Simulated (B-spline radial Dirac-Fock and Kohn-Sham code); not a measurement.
Calculated with an atomic code on a B-spline grid, using relaxed Dirac-Fock hole states (ΔSCF) with Breit and QED corrections and a finite nucleus. Free neutral atoms.

Q: Order these X-ray lines by photon energy, lowest first.
A. Cf Mζ2
B. P Kα1
C. Am Mβ
D. Cs Lβ1
E. At Mζ1
F. Ag Lβ1

A: B (2014.5 eV), E (2023.9 eV), A (2856.1 eV), F (3152.1 eV), C (3636.4 eV), D (4620.6 eV).
